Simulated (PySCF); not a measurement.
Isomers of C6H11ClO2Si.

All values: PBE0/pcSseg-1 (PySCF) at GFN2-xTB geometries, gas phase, one conformer each.

Task: Rank by dipole moment, lowest first.
A. `[CH3:1][C:2](=[O:3])/[C:4](=[CH:5]/[O:6][SiH3:7])[C@@H:8]([CH3:9])[Cl:10]` with C1–C2–C4–C5 -3°, C4–C5–O6–Si7 -157°, C2–C4–C8–C9 117°
B. `[CH3:1][C:2](=[O:3])[O:4][Si@@H:5]([Cl:6])[CH2:7][CH:8]1[CH2:9][CH2:10]1` with C1–C2–O4–Si5 179°, C2–O4–Si5–Cl6 -177°, O4–Si5–C7–C8 -50°, Si5–C7–C8–C9 155°
C. `[Cl:1][Si@@H:2]1[CH2:3][O:4][CH2:5][C@H:6]([CH:7]2[CH2:8][CH2:9]2)[O:10]1` with C5–C6–C7–C8 86°, Cl1–Si2–C3–O4 -149°, Si2–C3–O4–C5 58°, C3–O4–C5–C6 -75°, O4–C5–C6–C7 -178°
D. `[CH3:1][CH2:2][O:3][C:4](=[O:5])/[C:6]([Cl:7])=[CH:8]/[SiH2:9][CH3:10]` with C1–C2–O3–C4 -81°, C2–O3–C4–O5 -3°, O3–C4–C6–Cl7 2°, C6–C8–Si9–C10 -177°

Result: D (0.53 D), B (1.01 D), C (1.57 D), A (4.98 D).

Task: Rank by HOMO–LUMO gap, highest first.
A. `[CH3:1][C:2](=[O:3])/[C:4](=[CH:5]/[O:6][SiH3:7])[C@@H:8]([CH3:9])[Cl:10]` with C1–C2–C4–C5 -3°, C4–C5–O6–Si7 -157°, C2–C4–C8–C9 117°
B. `[Cl:1][C@H:2]1[CH2:3][O:4][Si@H:5]([CH:6]2[CH2:7][CH2:8]2)[O:9][CH2:10]1` with O4–Si5–C6–C7 87°, Cl1–C2–C3–O4 -177°, C2–C3–O4–Si5 -46°, C3–O4–Si5–C6 147°, Si5–C6–C7–C8 108°
C. `[CH3:1][C:2](=[O:3])[O:4][Si@@H:5]([Cl:6])[CH2:7][CH:8]1[CH2:9][CH2:10]1` with C1–C2–O4–Si5 179°, C2–O4–Si5–Cl6 -177°, O4–Si5–C7–C8 -50°, Si5–C7–C8–C9 155°
D. `[Cl:1][Si@@H:2]1[CH2:3][O:4][CH2:5][C@H:6]([CH:7]2[CH2:8][CH2:9]2)[O:10]1` with C5–C6–C7–C8 86°, Cl1–Si2–C3–O4 -149°, Si2–C3–O4–C5 58°, C3–O4–C5–C6 -75°, O4–C5–C6–C7 -178°
E. `[CH3:1][CH2:2][O:3][C:4](=[O:5])/[C:6]([Cl:7])=[CH:8]/[SiH2:9][CH3:10]` with C1–C2–O3–C4 -81°, C2–O3–C4–O5 -3°, O3–C4–C6–Cl7 2°, C6–C8–Si9–C10 -177°

Result: B (8.64 eV), C (7.78 eV), D (7.51 eV), E (5.91 eV), A (5.77 eV).

All values together:

```
                         SMILES  μ (D)  HOMO (eV)  LUMO (eV)  lowest IAO charge (e)  highest IAO charge (e)  lowest Hirshfeld charge (e)  highest Hirshfeld charge (e)
CC(=O)/C(=C/O[SiH3])[C@@H](C)Cl   4.98      -7.27      -1.51             -0.554 (O)             +0.878 (Si)                   -0.231 (O)                   +0.412 (Si)
       CC(=O)O[Si@@H](Cl)CC1CC1   1.01      -7.86      -0.08             -0.595 (O)             +1.133 (Si)                   -0.250 (O)                   +0.419 (Si)
    Cl[Si@@H]1COC[C@H](C2CC2)O1   1.57      -6.97       0.54             -0.656 (O)             +1.137 (Si)                   -0.230 (O)                   +0.400 (Si)
     Cl[C@H]1CO[Si@H](C2CC2)OC1   1.02      -7.99       0.65             -0.643 (O)             +1.321 (Si)                   -0.231 (O)                   +0.459 (Si)
       CCOC(=O)/C(Cl)=C/[SiH2]C   0.53      -7.71      -1.80             -0.719 (C)             +0.768 (Si)                   -0.245 (O)                   +0.334 (Si)
```

Conformers: `[CH3:1][C:2](=[O:3])/[C:4](=[CH:5]/[O:6][SiH3:7])[C@@H:8]([CH3:9])[Cl:10]` with C1–C2–C4–C5 -3°, C4–C5–O6–Si7 -157°, C2–C4–C8–C9 117°; `[CH3:1][C:2](=[O:3])[O:4][Si@@H:5]([Cl:6])[CH2:7][CH:8]1[CH2:9][CH2:10]1` with C1–C2–O4–Si5 179°, C2–O4–Si5–Cl6 -177°, O4–Si5–C7–C8 -50°, Si5–C7–C8–C9 155°; `[Cl:1][Si@@H:2]1[CH2:3][O:4][CH2:5][C@H:6]([CH:7]2[CH2:8][CH2:9]2)[O:10]1` with C5–C6–C7–C8 86°, Cl1–Si2–C3–O4 -149°, Si2–C3–O4–C5 58°, C3–O4–C5–C6 -75°, O4–C5–C6–C7 -178°; `[Cl:1][C@H:2]1[CH2:3][O:4][Si@H:5]([CH:6]2[CH2:7][CH2:8]2)[O:9][CH2:10]1` with O4–Si5–C6–C7 87°, Cl1–C2–C3–O4 -177°, C2–C3–O4–Si5 -46°, C3–O4–Si5–C6 147°, Si5–C6–C7–C8 108°; `[CH3:1][CH2:2][O:3][C:4](=[O:5])/[C:6]([Cl:7])=[CH:8]/[SiH2:9][CH3:10]` with C1–C2–O3–C4 -81°, C2–O3–C4–O5 -3°, O3–C4–C6–Cl7 2°, C6–C8–Si9–C10 -177°.

Run times: 5 timed runs behind this (PBE0/pcSseg-1 NMR shielding; inputs of 21 atoms) took 37 s to 2.8 min of wall time each (median 58 s), on one thread of various Arm Neoverse and Intel Xeon processors. The hosts were shared, so the times are rough.
